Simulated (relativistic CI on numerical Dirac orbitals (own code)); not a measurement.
## Calculated levels, Fl90+

Method of calculation: Dirac-Coulomb-Breit CI, orbitals from a KLI potential per configuration, model QED (radiative potential, 1s self-energy scaled to tabulated hydrogen-like ionisation energies up to Z = 110 and extrapolated), unscaled Slater integrals (own radial code, finite nucleus).

Configurations in the expansion (outside the closed core [Ne]): 3s2 3p6 3d6, 3s2 3p5 3d7, 3s2 3p4 3d8, 3s 3p6 3d7, 3p6 3d8, 3s2 3p6 3d5 4s, 3s 3p5 3d8, 3s2 3p6 3d5 4p, 3s2 3p6 3d5 4d, 3s2 3p4 3d7 4s, 3s2 3p5 3d6 4s, 3s2 3p6 3d5 4f, 3s2 3p6 3d4 4s2, 3s2 3p4 3d7 4p, 3s2 3p5 3d6 4p, 3s2 3p6 3d4 4s 4p, 3s2 3p4 3d7 4d, 3s 3p5 3d7 4s, 3s2 3p6 3d5 5s, 3s2 3p5 3d5 4s2, 3s2 3p6 3d5 5p, 3s 3p6 3d6 4s, 3s2 3p6 3d5 5f, 3s 3p6 3d6 4p, 3p6 3d7 4s, 3s2 3p6 3d5 6s, 3s 3p6 3d5 4s2, 3s2 3p6 3d5 6p, 3p6 3d6 4s2. Levels of other configurations are missing.

The lowest level is 3s2 3p6 3d6 3F_4, with 43 % of that term; Hund's rules for 3s2 3p6 3d6 give 5D with J = 4, of which the calculation keeps J, while another term leads.

```csv
No.,Configuration,Term,J,E (eV),%,Landé g,Lifetime (s),jj configuration (%)
1,3s2 3p6 3d6,3F,4,0.00,43,1.179,,3d5/2^2 (100)
2,3s2 3p6 3d6,3P,2,16.59,34,1.187,6.51e+00,3d5/2^2 (100)
3,3s2 3p6 3d6,3P,0,55.20,60,,2.42e-02,3d5/2^2 (99)
4,3s2 3p6 3d6,5D,4,522.35,47,1.165,6.63e-10,3d3/2^3 3d5/2^3 (100)
5,3s2 3p6 3d6,5D,3,524.11,50,1.265,5.62e-10,3d3/2^3 3d5/2^3 (100)
6,3s2 3p6 3d6,3H,6,530.87,62,1.071,5.77e-06,3d3/2^3 3d5/2^3 (100)
7,3s2 3p6 3d6,3G,5,533.24,63,1.108,3.16e-09,3d3/2^3 3d5/2^3 (100)
8,3s2 3p6 3d6,5D,1,534.23,37,1.158,4.80e-10,3d3/2^3 3d5/2^3 (100)
9,3s2 3p6 3d6,3F,2,549.91,46,0.997,1.10e-09,3d3/2^3 3d5/2^3 (100)
10,3s2 3p6 3d6,3D,3,551.81,35,1.053,2.20e-09,3d3/2^3 3d5/2^3 (100)
11,3s2 3p6 3d6,3P,0,566.64,49,,2.34e-07,3d3/2^3 3d5/2^3 (99)
12,3s2 3p6 3d6,1G,4,577.11,52,1.032,1.03e-07,3d3/2^3 3d5/2^3 (100)
13,3s2 3p6 3d6,3F,3,581.30,60,1.036,3.09e-09,3d3/2^3 3d5/2^3 (100)
14,3s2 3p6 3d6,3P,1,582.97,78,1.290,1.34e-09,3d3/2^3 3d5/2^3 (100)
15,3s2 3p6 3d6,1D,2,583.30,34,1.096,1.08e-08,3d3/2^3 3d5/2^3 (99)
16,3s2 3p6 3d6,5D,2,1055.95,66,1.380,2.97e-10,3d3/2^2 3d5/2^4 (100)
17,3s2 3p6 3d6,5D,0,1060.39,68,,2.62e-10,3d3/2^2 3d5/2^4 (100)
18,3s2 3p6 3d6,3H,4,1061.34,42,1.090,4.00e-10,3d3/2^2 3d5/2^4 (100)
19,3s2 3p6 3d6,3H,5,1067.03,63,1.063,6.41e-10,3d3/2^2 3d5/2^4 (100)
20,3s2 3p6 3d6,5D,3,1067.85,41,1.184,4.08e-10,3d3/2^2 3d5/2^4 (100)
21,3s2 3p6 3d6,1I,6,1069.13,62,1.032,1.20e-09,3d3/2^2 3d5/2^4 (100)
22,3s2 3p6 3d6,3F,3,1082.94,42,0.976,5.75e-10,3d3/2^2 3d5/2^4 (100)
23,3s2 3p6 3d6,1G,4,1085.14,47,1.011,8.86e-10,3d3/2^2 3d5/2^4 (100)
24,3s2 3p6 3d6,3D,1,1085.58,51,0.958,4.72e-10,3d3/2^2 3d5/2^4 (100)
25,3s2 3p6 3d6,3F,2,1090.73,35,1.029,7.60e-10,3d3/2^2 3d5/2^4 (100)
26,3s2 3p5 3d7,5G°,6,1104.47,53,1.212,1.08e-11,3p3/2^3 3d5/2^3 (100)
27,3s2 3p6 3d6,3F,2,1113.84,62,0.892,4.84e-10,3d3/2^2 3d5/2^4 (100)
28,3s2 3p6 3d6,3F,4,1121.83,63,1.138,8.14e-10,3d3/2^2 3d5/2^4 (100)
29,3s2 3p5 3d7,3G°,5,1122.58,46,1.193,4.38e-13,3p3/2^3 3d5/2^3 (100)
30,3s2 3p5 3d7,3P°,0,1127.30,61,,1.06e-11,3p3/2^3 3d5/2^3 (100)
```

Energies count from the lowest computed level; ° marks odd parity; lifetimes are radiative, by E1, M1, E2, M2 decay to levels of this space only. Filled j subshells are mostly left out of the jj labels.

The mean weight of the leading LS term, summed over parents, in these 30 levels is 52 %, and that of the leading jj configuration (from the same eigenvectors) 100 %, so jj coupling describes them better and the LS labels are nominal.

At this charge energies of transitions that change n are usually good to better than 1 %, and those within a shell (Δn = 0) to a few per cent.

LS names give the leading component of a level, which can be under half, so a name can repeat, a term be missing and a line seem to break the LS rules.

The calculation behind this needed 19 s on one thread (processor not recorded).
